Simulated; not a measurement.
The numbers below are computed, except where a source is named.
Effect of the nuclear size on the nobelium ion No+, [Rn] 5f14 7s1. Code: a radial shooting solver on a logarithmic mesh with Libxc functionals. Model: Dirac Kohn-Sham, BLYP, spin-unpolarised, spherical densities, finite nucleus; Fermi nuclear charge, rms radius 5.9 fm. The rms radius is varied about that value; shifts are against it.

rms radius (fm),total energy shift (eV),density at nucleus (e/bohr^3),1s1/2 shift (meV),2s1/2 shift (meV),5p1/2 shift (meV),6s1/2 shift (meV),6p1/2 shift (meV),7s1/2 shift (meV),7p1/2 (empty) shift (meV)
5.2559,-200,1.577e+07,-74700,-14100,-28.3,-51.1,-3.08,-4.09,0.439
5.3975,-157,1.547e+07,-58500,-11000,-22.2,-39.9,-2.41,-3.20,0.344
5.8989,0,1.45e+07,0.000,0.000,0.000,0.000,0.000,0.000,0.000
6.2115,99.5,1.396e+07,37200,7010,14.1,25.4,1.54,2.03,-0.218
6.6068,227,1.335e+07,84900,16000,32.4,57.9,3.53,4.64,-0.496

Slopes of the eigenvalues against <r^2> in GHz/fm^2, as finite differences over the two radii next to the reference (eigenvalue slopes, not the field-shift constants of lines): 1s1/2 2450000, 2s1/2 462000, 5p1/2 929, 6s1/2 1670, 6p1/2 101, 7s1/2 134, 7p1/2 (empty) -14.4.

Run times: 5 timed runs behind this took 0.2 to 0.21 s of wall time each (median 0.2 s), on one thread (processor not recorded).
